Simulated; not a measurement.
The cluster YC4⁺, relaxed as a singlet with RKS B3LYP-D4/def2-SVP, starting from the GFN1-xTB geometry. Force threshold 0.02 eV/Å.

In the def2 sets Y takes a core potential; there is no spin–orbit coupling. The relaxation made no stability test and no search for a lower SCF solution. No other spin state of charge 1 was run. The structure comes from a short search, and lower isomers may exist.

Start:

```xyz
5

Y    -1.1386    0.4387    1.5600
C     0.1907   -0.0142   -0.3735
C     1.0158    0.3133   -2.7755
C     0.5214    0.2348   -1.5750
C    -0.5893   -0.9726    3.1640
```

```csv
step,energy (eV),largest force component (eV/Å),SCF passes
1,-5167.7966,1.343,121
2,-5167.9059,1.084,56
3,-5168.0213,0.443,62
4,-5168.1135,0.596,39
5,-5168.2142,0.705,36
6,-5168.3037,0.348,30
7,-5168.3954,0.266,36
8,-5168.4984,0.452,83
9,-5168.7218,1.270,54
10,-5169.2701,2.213,59
11,-5170.1452,2.292,37
12,-5170.8381,2.641,35
13,-5171.4526,2.404,31
14,-5171.8755,3.044,30
15,-5172.5984,2.049,30
16,-5172.9913,3.292,29
17,-5173.0822,0.357,29
18,-5173.1056,0.128,23
19,-5173.1058,0.006,17
```

Force components are those of the run's own axes.

End:

```xyz
5

Y    -1.317    0.439    1.931
C    -0.526    0.588   -0.033
C     1.229   -0.409   -1.804
C     0.501   -0.168   -0.735
C     0.113   -0.451    0.640
```

Bonds formed: C2–C5, C4–C5 (atoms count from 1). The end is the same structure that another start reached.

No frequencies were taken in this run, so the end may be a saddle point.

It took 36 s on 4 threads of Intel Xeon Platinum 8259CL on a shared host.
